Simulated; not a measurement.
Th II, configuration [Rn] 6d1 7s2. Method: Dirac Kohn-Sham, PBE, spin-unpolarised, spherical densities, finite nucleus; open shells are shared between the two j in proportion to 2j + 1; Fermi nuclear charge, rms radius 5.7848 fm; computed with a radial shooting solver on a logarithmic mesh with Libxc functionals.

X-ray form factor f0, the Fourier transform of the density (f0(0) = 89):

sin(theta)/lambda (1/angstrom)  f0 (electrons)
0.05                                    87.451
0.1                                     83.708
0.15                                    79.289
0.2                                     74.958
0.25                                    70.864
0.3                                     67.022
0.4                                     60.151
0.5                                     54.283
0.6                                     49.181
0.8                                     40.795
1                                       34.409
1.25                                    28.270
1.5                                     23.459
2                                       17.170

Cost: the calculation behind this took 0.26 s (wall time) on one thread (processor not recorded).
